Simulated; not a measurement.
Ho+, configuration [Kr] 4d10 4f11 5s1 5p6 6s1 7s1 (not the ground configuration).

Method: Dirac Kohn-Sham, PBE, spin-unpolarised, spherical densities, finite nucleus; open shells fill j = l - 1/2 first; Fermi nuclear charge, rms radius 5.2022 fm; computed with a radial shooting solver on a logarithmic mesh with Libxc functionals.

Energy parts (hartree):
total: -12624.9619
kinetic: 13888.0411
electron-nucleus: -31143.8139
Hartree: 4902.0397
exchange-correlation: -271.2288

Orbitals (lengths in bohr, moments of r in powers of bohr):
\begin{tabular}{lrrrr}
orbital & occ. & eigenvalue (hartree) & <r^4> & <r> \\ \hline
1s1/2 & 2 & -2037.402 & 9.258e-07 & 0.02074 \\
2s1/2 & 2 & -341.1071 & 0.0001441 & 0.08754 \\
2p1/2 & 2 & -324.7220 & 0.00008841 & 0.07290 \\
2p3/2 & 4 & -293.2292 & 0.0001195 & 0.08007 \\
3s1/2 & 2 & -76.62991 & 0.005497 & 0.2294 \\
3p1/2 & 2 & -69.45320 & 0.004948 & 0.2191 \\
3p3/2 & 4 & -62.87484 & 0.006194 & 0.2326 \\
3d3/2 & 4 & -50.56016 & 0.004385 & 0.2053 \\
3d5/2 & 6 & -49.12266 & 0.004699 & 0.2095 \\
4s1/2 & 2 & -15.61367 & 0.1350 & 0.5190 \\
4p1/2 & 2 & -12.76338 & 0.1522 & 0.5288 \\
4p3/2 & 4 & -11.29091 & 0.1910 & 0.5599 \\
4d3/2 & 4 & -6.59679 & 0.2686 & 0.5906 \\
4d5/2 & 6 & -6.32985 & 0.2893 & 0.6017 \\
5s1/2 & 1 & -2.43223 & 4.757 & 1.263 \\
5p1/2 & 2 & -1.64897 & 7.829 & 1.410 \\
5p3/2 & 4 & -1.45320 & 10.24 & 1.507 \\
4f5/2 & 6 & -0.72796 & 2.187 & 0.8108 \\
4f7/2 & 5 & -0.69133 & 2.404 & 0.8256 \\
6s1/2 & 1 & -0.46998 & 215.2 & 3.271 \\
7s1/2 & 1 & -0.17193 & 4424 & 7.187 \\
\end{tabular}

The highest occupied level is 7s1/2 at -4.678 eV. Summed over all electrons, <r^2> = 103.4 bohr^2, which gives a Langevin (diamagnetic) susceptibility term of -81.9 x 10^-6 cm^3/mol. The density falls to 0.001 e/bohr^3 at r = 4.21 bohr.

Timing: the run behind this took 0.23 s of wall time on one thread (processor not recorded).
